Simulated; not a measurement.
Exchange energies: the exact (Fock) value of the Kohn-Sham orbitals and density-functional approximations, as 100 (|E| - |E exact|)/|E exact|, negative where the magnitude is too small. Species: Kr [Kr]; Cs [Xe] 6s1; Fr4+ [Hg] 6p3; Ga+ [Ar] 3d10 4s2; K4+ [Ne] 3s2 3p3. All-electron calculation, non-relativistic Kohn-Sham, exchange-only PBE, spin-polarised, spherical densities, point nucleus. Program: a radial shooting solver on a logarithmic mesh with Libxc functionals. Every spin shell is full or empty, so the densities are truly spherical. Functionals are evaluated on that one density, not self-consistently.

| functional | Kr | Cs | Fr4+ | Ga+ | K4+ |
|---|---|---|---|---|---|
| exact (hartree) | -93.7084 | -183.993 | -393.230 | -73.1345 | -31.1274 |
| LDA | -5.51 | -4.69 | -3.71 | -5.63 | -7.72 |
| PBE | -0.40 | -0.43 | -0.38 | -0.13 | -0.56 |
| revPBE | -0.21 | -0.31 | -0.30 | +0.08 | -0.16 |
| RPBE | -0.14 | -0.26 | -0.26 | +0.16 | -0.02 |
| OPTX | +0.89 | +1.30 | +1.95 | +1.00 | +0.12 |
| WC | -0.95 | -0.83 | -0.64 | -0.76 | -1.54 |
| AM05 | -5.07 | -4.39 | -3.52 | -5.12 | -6.77 |
| SOGGA | -2.52 | -2.22 | -1.79 | -2.41 | -3.45 |
| G96 | +0.34 | +0.35 | +0.43 | +0.58 | +0.11 |
| EV93 | -0.01 | -0.38 | -0.57 | +0.44 | +1.06 |
| TPSS | -0.09 | -0.33 | -0.48 | +0.23 | +0.17 |
| r2SCAN | 0.00 | -0.14 | -0.23 | +0.18 | -0.02 |
| Tao-Mo | -0.65 | -0.83 | -0.87 | -0.34 | -0.22 |
| TASK | -2.41 | -2.21 | -1.78 | -2.44 | -2.97 |
| MVS | +0.06 | +0.05 | +0.04 | +0.19 | -0.25 |

Run times: 5 timed runs behind this needed 0.17 to 0.45 s of wall time each (median 0.26 s), on one thread (processor not recorded).
